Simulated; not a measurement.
Reactions of C3H9B (`CBCC`).

Computed with an electronic-structure code on PBE0-D4/def2-TZVP structures; ΔE is electronic, products minus reactants. CCSD(T)/CBS adds triple-zeta CCSD(T) − MP2 to the extrapolated MP2 energy (def2 sets, frozen cores). This one scheme is used for every species, atoms too. Functionals use def2-TZVPP. No spin–orbit coupling; open shells (•) take unrestricted orbitals. Spin–orbit coupling would lower the free atoms: a little for Cl. For Se outer-core shells are correlated without core-valence functions, so the limit isn't a true one: a few kJ/mol of doubt a bond, and 10 to 20 or more in all where bonds break to atoms. Scalar relativity is left out up to krypton. One conformer a species, not always the lowest.

| reaction | B2PLYP (kJ/mol) | ωB97M-V (kJ/mol) | PBE-D4 (kJ/mol) | CCSD(T)/CBS(def2) (kJ/mol) |
| --- | --- | --- | --- | --- |
| `CBCC` + `N=C=CO` → `CCN=C=CO` + `BC` | 50 | 57 | 57 | 54 |
| `CBCC` → `BC(C)C` | 58 | 58 | 61 | 55 |
| `CBCC` + H₂Se → `CCB[SeH]` + CH₄ | -91 | -84 | -93 | -93 |
| `CBCC` → `C[B]CC`• + H• | 451 | 462 | 434 | 459 |
| `CBCC` + H–F → `CBCF` + CH₄ | 31 | 34 | 33 | 46 |
| `CBCC` + Cl• → `C[B]CC`• + HCl | 13 | 13 | -11 | 8 |
| `CBCC` + NH₃ → `CBN` + `CC` | -147 | -141 | -141 | -139 |
| `CBCC` + `NCS` → `CBSCN` + `CC` | -121 | -114 | -126 | -117 |
| `CBCC` + `BNC` → `BN(C)BC` + `CC` | -96 | -94 | -88 | -97 |

Largest T1 diagnostic: 0.014, for `N=C=CO`.

Wall-clock times of runs on species here (2 to 14 atoms): PBE0-D4/def2-TZVPP single point (19 runs), 0.15 to 6.5 s each; PBE0-D4/def2-TZVP vibrational analysis (15 runs), 1.2 s to 5.3 min each. They ran on 2 to 4 threads of various AMD EPYC, Arm Neoverse and Intel Xeon processors (where recorded). Some hosts were shared, so the times are rough. The program was a development build.
